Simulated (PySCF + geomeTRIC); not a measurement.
Calculation: PySCF + geomeTRIC with TPSS-D3(BJ)/def2-SVP. fastk is a local helper that only speeds up exchange builds. No frequencies were computed at this level; a stability line speaks of the orbitals, not of the geometry.

```python
import json, numpy as np
from pyscf import gto, dft
from fastk import lowrank_exchange
atoms = """
Zr     0.000376     0.001109     0.001503
C      0.426777    -0.748194     2.068142
H     -0.062389    -0.122497     2.836295
H      1.510280    -0.747428     2.284572
H      0.064801    -1.782768     2.207054
C     -2.172484    -0.278315    -0.461192
H     -2.814722     0.219611     0.287247
H     -2.450680    -1.347436    -0.473708
H     -2.434045     0.140768    -1.449415
C      1.228170    -1.148857    -1.476329
H      2.309342    -0.976395    -1.328286
H      0.988551    -0.859804    -2.515362
H      1.053819    -2.236362    -1.389257
C      0.517671     2.175766    -0.129747
H      0.388799     2.562095    -1.156805
H      1.566845     2.362245     0.162037
H     -0.121144     2.786453     0.533238
"""
def scf(charge, spin, dm0=None):
    mol = gto.M(atom=atoms, basis='def2-svp', ecp={'Zr': 'def2-svp'}, charge=charge, spin=spin, verbose=3, max_memory=15120)
    mf = dft.KS(mol, xc='tpss').density_fit(auxbasis="def2-universal-jkfit")
    mf.disp = 'd3bj'
    mf.grids.level = 3
    mf.conv_tol = 1e-8
    mf.max_cycle = 120
    mf.level_shift = 0.25
    mf.kernel(dm0)
    if not mf.converged:
        mf = mf.newton().run(mf.mo_coeff, mf.mo_occ).undo_soscf()
    return mf
mf = scf(0, 0)
from pyscf.geomopt.geometric_solver import kernel as optimize
path = []
done, mol = optimize(mf, maxsteps=120, assert_convergence=False, callback=lambda env: path.append((env["energy"], bool(env["g_scanner"].converged))))
res = dict(converged=bool(done and path[-1][1]), energy=path[-1][0], path=[e for e, c in path], xyz=mol.atom_coords(unit="Angstrom").tolist(), nao=mol.nao)
json.dump(res, open("result.json", "w"))
```

Output:

```
converged SCF energy = -206.61031653777
Geometry optimization cycle 1
converged SCF energy = -206.61031654042
cycle 1: E = -206.61031654  dE = -206.61  norm(grad) = 0.0150152
Geometry optimization cycle 2
converged SCF energy = -206.610553005347
cycle 2: E = -206.610553005  dE = -0.000236465  norm(grad) = 0.000915007
Geometry optimization cycle 3
converged SCF energy = -206.610559112497
cycle 3: E = -206.610559112  dE = -6.10715e-06  norm(grad) = 0.000654355
Geometry optimization cycle 4
converged SCF energy = -206.6105670539
cycle 4: E = -206.610567054  dE = -7.9414e-06  norm(grad) = 0.000576882
Geometry optimization cycle 5
converged SCF energy = -206.6105783635
cycle 5: E = -206.610578363  dE = -1.13096e-05  norm(grad) = 0.00145618
Geometry optimization cycle 6
converged SCF energy = -206.610625594132
cycle 6: E = -206.610625594  dE = -4.72306e-05  norm(grad) = 0.00419523
Geometry optimization cycle 7
converged SCF energy = -206.610748259516
cycle 7: E = -206.61074826  dE = -0.000122665  norm(grad) = 0.0146872
Geometry optimization cycle 8
converged SCF energy = -206.610921639069
cycle 8: E = -206.610921639  dE = -0.00017338  norm(grad) = 0.013566
Geometry optimization cycle 9
converged SCF energy = -206.612566112691
cycle 9: E = -206.612566113  dE = -0.00164447  norm(grad) = 0.00169482
Geometry optimization cycle 10
converged SCF energy = -206.612687194448
cycle 10: E = -206.612687194  dE = -0.000121082  norm(grad) = 0.00585916
Geometry optimization cycle 11
converged SCF energy = -206.612807335535
cycle 11: E = -206.612807336  dE = -0.000120141  norm(grad) = 0.00202287
Geometry optimization cycle 12
converged SCF energy = -206.612844432924
cycle 12: E = -206.612844433  dE = -3.70974e-05  norm(grad) = 0.00173156
Geometry optimization cycle 13
converged SCF energy = -206.612882206557
cycle 13: E = -206.612882207  dE = -3.77736e-05  norm(grad) = 0.00127804
Geometry optimization cycle 14
converged SCF energy = -206.612904468809
cycle 14: E = -206.612904469  dE = -2.22623e-05  norm(grad) = 0.00123426
Geometry optimization cycle 15
converged SCF energy = -206.612919606784
cycle 15: E = -206.612919607  dE = -1.5138e-05  norm(grad) = 0.00109968
Geometry optimization cycle 16
converged SCF energy = -206.612929582004
cycle 16: E = -206.612929582  dE = -9.97522e-06  norm(grad) = 0.000777155
Geometry optimization cycle 17
converged SCF energy = -206.612940694805
cycle 17: E = -206.612940695  dE = -1.11128e-05  norm(grad) = 0.000696521
Geometry optimization cycle 18
converged SCF energy = -206.612954980209
cycle 18: E = -206.61295498  dE = -1.42854e-05  norm(grad) = 0.00122716
Geometry optimization cycle 19
converged SCF energy = -206.612975003477
cycle 19: E = -206.612975003  dE = -2.00233e-05  norm(grad) = 0.00183625
Geometry optimization cycle 20
converged SCF energy = -206.613005363092
cycle 20: E = -206.613005363  dE = -3.03596e-05  norm(grad) = 0.00222557
Geometry optimization cycle 21
converged SCF energy = -206.613041826273
cycle 21: E = -206.613041826  dE = -3.64632e-05  norm(grad) = 0.00203364
Geometry optimization cycle 22
converged SCF energy = -206.61306261866
cycle 22: E = -206.613062619  dE = -2.07924e-05  norm(grad) = 0.00118767
Geometry optimization cycle 23
converged SCF energy = -206.613069959004
cycle 23: E = -206.613069959  dE = -7.34034e-06  norm(grad) = 0.000605856
Geometry optimization cycle 24
converged SCF energy = -206.613072702695
cycle 24: E = -206.613072703  dE = -2.74369e-06  norm(grad) = 0.000429354
Geometry optimization cycle 25
converged SCF energy = -206.61307437852
cycle 25: E = -206.613074379  dE = -1.67582e-06  norm(grad) = 0.000403578
Geometry optimization cycle 26
converged SCF energy = -206.613075375983
cycle 26: E = -206.613075376  dE = -9.97463e-07  norm(grad) = 0.000375444
Geometry optimization cycle 27
converged SCF energy = -206.613075678706
cycle 27: E = -206.613075679  dE = -3.02723e-07  norm(grad) = 0.000258102
Geometry optimization cycle 28
converged SCF energy = -206.613075733358
cycle 28: E = -206.613075733  dE = -5.46527e-08  norm(grad) = 0.000126991
Geometry optimization cycle 29
converged SCF energy = -206.613075728336
cycle 29: E = -206.613075728  dE = 5.02254e-09  norm(grad) = 0.000112503
<class 'geometric.internal.Distance'> : 16
<class 'geometric.internal.Angle'> : 30
<class 'geometric.internal.Dihedral'> : 36
<class 'geometric.internal.TranslationX'> : 1
<class 'geometric.internal.TranslationY'> : 1
<class 'geometric.internal.TranslationZ'> : 1
<class 'geometric.internal.RotationA'> : 1
<class 'geometric.internal.RotationB'> : 1
<class 'geometric.internal.RotationC'> : 1
Step    0 : Gradient = 3.642e-03/4.296e-03 (rms/max) Energy = -206.6103165404
Step    1 : Displace = 4.969e-03/6.153e-03 (rms/max) Trust = 1.000e-01 (=) Grad = 2.219e-04/3.332e-04 (rms/max) E (change) = -206.6105530053 (-2.365e-04) Quality = 1.004
Step    2 : Displace = 2.529e-03/3.672e-03 (rms/max) Trust = 1.414e-01 (+) Grad = 1.587e-04/2.806e-04 (rms/max) E (change) = -206.6105591125 (-6.107e-06) Quality = 1.384
Step    3 : Displace = 4.506e-03/7.493e-03 (rms/max) Trust = 2.000e-01 (+) Grad = 1.399e-04/1.884e-04 (rms/max) E (change) = -206.6105670539 (-7.941e-06) Quality = 1.470
Step    4 : Displace = 8.441e-03/1.395e-02 (rms/max) Trust = 2.828e-01 (+) Grad = 3.532e-04/6.162e-04 (rms/max) E (change) = -206.6105783635 (-1.131e-05) Quality = 1.727
Step    5 : Displace = 3.826e-02/6.288e-02 (rms/max) Trust = 3.000e-01 (+) Grad = 1.017e-03/1.840e-03 (rms/max) E (change) = -206.6106255941 (-4.723e-05) Quality = 1.704
Step    6 : Displace = 1.828e-01/2.999e-01 (rms/max) Trust = 3.000e-01 (=) Grad = 3.562e-03/6.441e-03 (rms/max) E (change) = -206.6107482595 (-1.227e-04) Quality = 0.963
Step    7 : Displace = 1.484e-02/2.316e-02 (rms/max) Trust = 3.000e-01 (=) Grad = 3.290e-03/5.985e-03 (rms/max) E (change) = -206.6109216391 (-1.734e-04) Quality = 1.930
Step    8 : Displace = 3.007e-01/4.686e-01 (rms/max) Trust = 3.000e-01 (=) Grad = 4.111e-04/8.091e-04 (rms/max) E (change) = -206.6125661127 (-1.644e-03) Quality = 0.829
Step    9 : Displace = 3.139e-01/4.983e-01 (rms/max) Trust = 3.000e-01 (=) Grad = 1.421e-03/3.352e-03 (rms/max) E (change) = -206.6126871944 (-1.211e-04) Quality = 0.379
Step   10 : Displace = 3.925e-02/7.208e-02 (rms/max) Trust = 3.000e-01 (=) Grad = 4.906e-04/1.120e-03 (rms/max) E (change) = -206.6128073355 (-1.201e-04) Quality = 1.192
Step   11 : Displace = 3.386e-02/6.254e-02 (rms/max) Trust = 3.000e-01 (=) Grad = 4.200e-04/8.939e-04 (rms/max) E (change) = -206.6128444329 (-3.710e-05) Quality = 1.517
Step   12 : Displace = 2.382e-02/5.229e-02 (rms/max) Trust = 3.000e-01 (=) Grad = 3.100e-04/6.242e-04 (rms/max) E (change) = -206.6128822066 (-3.777e-05) Quality = 1.305
Step   13 : Displace = 2.021e-02/2.847e-02 (rms/max) Trust = 3.000e-01 (=) Grad = 2.994e-04/6.435e-04 (rms/max) E (change) = -206.6129044688 (-2.226e-05) Quality = 1.468
Step   14 : Displace = 2.800e-02/3.740e-02 (rms/max) Trust = 3.000e-01 (=) Grad = 2.667e-04/6.014e-04 (rms/max) E (change) = -206.6129196068 (-1.514e-05) Quality = 1.323
Step   15 : Displace = 2.015e-02/2.882e-02 (rms/max) Trust = 3.000e-01 (=) Grad = 1.885e-04/3.457e-04 (rms/max) E (change) = -206.6129295820 (-9.975e-06) Quality = 1.142
Step   16 : Displace = 1.210e-02/1.874e-02 (rms/max) Trust = 3.000e-01 (=) Grad = 1.689e-04/3.165e-04 (rms/max) E (change) = -206.6129406948 (-1.111e-05) Quality = 1.170
Step   17 : Displace = 1.860e-02/4.478e-02 (rms/max) Trust = 3.000e-01 (=) Grad = 2.976e-04/7.000e-04 (rms/max) E (change) = -206.6129549802 (-1.429e-05) Quality = 1.326
Step   18 : Displace = 2.869e-02/6.814e-02 (rms/max) Trust = 3.000e-01 (=) Grad = 4.454e-04/1.011e-03 (rms/max) E (change) = -206.6129750035 (-2.002e-05) Quality = 1.481
Step   19 : Displace = 3.518e-02/8.371e-02 (rms/max) Trust = 3.000e-01 (=) Grad = 5.398e-04/1.102e-03 (rms/max) E (change) = -206.6130053631 (-3.036e-05) Quality = 1.525
Step   20 : Displace = 4.391e-02/8.859e-02 (rms/max) Trust = 3.000e-01 (=) Grad = 4.932e-04/1.027e-03 (rms/max) E (change) = -206.6130418263 (-3.646e-05) Quality = 1.245
Step   21 : Displace = 3.245e-02/5.007e-02 (rms/max) Trust = 3.000e-01 (=) Grad = 2.881e-04/7.550e-04 (rms/max) E (change) = -206.6130626187 (-2.079e-05) Quality = 1.075
Step   22 : Displace = 1.327e-02/1.954e-02 (rms/max) Trust = 3.000e-01 (=) Grad = 1.469e-04/3.570e-04 (rms/max) E (change) = -206.6130699590 (-7.340e-06) Quality = 1.163
Step   23 : Displace = 5.317e-03/9.467e-03 (rms/max) Trust = 3.000e-01 (=) Grad = 1.041e-04/2.537e-04 (rms/max) E (change) = -206.6130727027 (-2.744e-06) Quality = 1.243
Step   24 : Displace = 2.637e-03/5.072e-03 (rms/max) Trust = 3.000e-01 (=) Grad = 9.788e-05/2.248e-04 (rms/max) E (change) = -206.6130743785 (-1.676e-06) Quality = 1.123
Step   25 : Displace = 3.574e-03/7.054e-03 (rms/max) Trust = 3.000e-01 (=) Grad = 9.106e-05/1.765e-04 (rms/max) E (change) = -206.6130753760 (-9.975e-07) Quality = 0.816
Step   26 : Displace = 3.554e-03/7.676e-03 (rms/max) Trust = 3.000e-01 (=) Grad = 6.260e-05/1.597e-04 (rms/max) E (change) = -206.6130756787 (-3.027e-07) Quality = 0.466
Step   27 : Displace = 1.849e-03/4.019e-03 (rms/max) Trust = 3.000e-01 (=) Grad = 3.080e-05/7.914e-05 (rms/max) E (change) = -206.6130757334 (-5.465e-08) Quality = 0.177
Step   28 : Displace = 6.751e-04/1.150e-03 (rms/max) Trust = 9.245e-04 (-) Grad = 2.729e-05/5.505e-05 (rms/max) E (change) = -206.6130757283 (+5.023e-09) Quality = -0.027
Converged! =D
```

Cost: roughly 11 core-minutes.
